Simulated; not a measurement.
Cm2+, 94 electrons, occupied as [Rn] 5f7 7s1 (not the ground configuration).

All-electron calculation, scalar-relativistic Kohn-Sham, LDA (Slater exchange, Perdew-Wang correlation), spin-polarised, spherical densities, point nucleus; open shells are filled with parallel spins first (spin-orbit coupling, left out, can overturn this in heavy ions). Program: a radial shooting solver on a logarithmic mesh with Libxc functionals.

Energy parts (eV):
total: -849265.45
kinetic: 1019982.00
electron-nucleus: -2168138.87
Hartree: 312354.12
exchange-correlation: -13462.71

Orbitals (lengths in bohr, moments of r in powers of bohr):
orbital  occ.  eigenvalue (eV)      <r^2>
1s up       1        -128906.4  0.0002311
1s down     1        -128906.4  0.0002311
2s up       1        -24518.48   0.003434
2s down     1        -24518.43   0.003434
2p up       3        -20035.23   0.003150
2p down     3        -20035.18   0.003150
3s up       1        -6288.962    0.02202
3s down     1        -6288.145    0.02202
3p up       3        -5058.432    0.02406
3p down     3        -5057.582    0.02406
3d up       5        -4065.411    0.02011
3d down     5        -4064.721    0.02010
4s up       1        -1655.495     0.1007
4s down     1        -1654.882     0.1007
4p up       3        -1254.561     0.1191
4p down     3        -1253.992     0.1191
4d up       5        -877.3154     0.1293
4d down     5        -876.6895     0.1292
4f up       7        -486.0672     0.1251
4f down     7        -485.1979     0.1250
5s up       1        -390.7843     0.4201
5s down     1        -388.1020     0.4181
5p up       3        -264.0778     0.5391
5p down     3        -260.7228     0.5362
5d up       5        -137.9890     0.7369
5d down     5        -134.0653     0.7335
5f up       7         -23.9102      1.747
5f down     0         -20.0376      1.870
6s up       1         -73.3186      1.992
6s down     1         -69.6354      2.029
6p up       3         -42.6309      3.074
6p down     3         -39.7943      3.173
7s up       1         -17.5277      11.44
7s down     0         -16.1418      12.07

The highest occupied level is 7s up at -17.528 eV. The configuration is held as typed, so some empty levels lie below it. Summed over all electrons, <r^2> = 62.22 bohr^2, which gives a Langevin (diamagnetic) susceptibility term of -49.3 x 10^-6 cm^3/mol.

Cost: the run behind this took 0.43 s of wall time on one thread (processor not recorded).
